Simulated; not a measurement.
Harmonic frequencies (cm⁻¹) at PBE0-D4/def2-TZVP from the program: 161, 214, 266, 489, 620, 732, 810, 972, 974, 1108, 1167, 1241, 1273, 1385, 1419, 1464, 2587, 2982, 2996, 3843, 3896.

Each molecule was computed in one conformer, which needn't be the lowest.

(1) Which molecule is it?
A. `OBCO`
B. `BC(O)O`
C. `COBO`
D. `BOCO`

## Answers

(1) A.

Wall-clock times of runs on species here: PBE0-D4/def2-TZVP vibrational analysis (4 runs), 74 s to 2 min each. They ran on 2 threads of various Arm Neoverse and Intel Xeon processors (where recorded). Some shared hosts; development build.
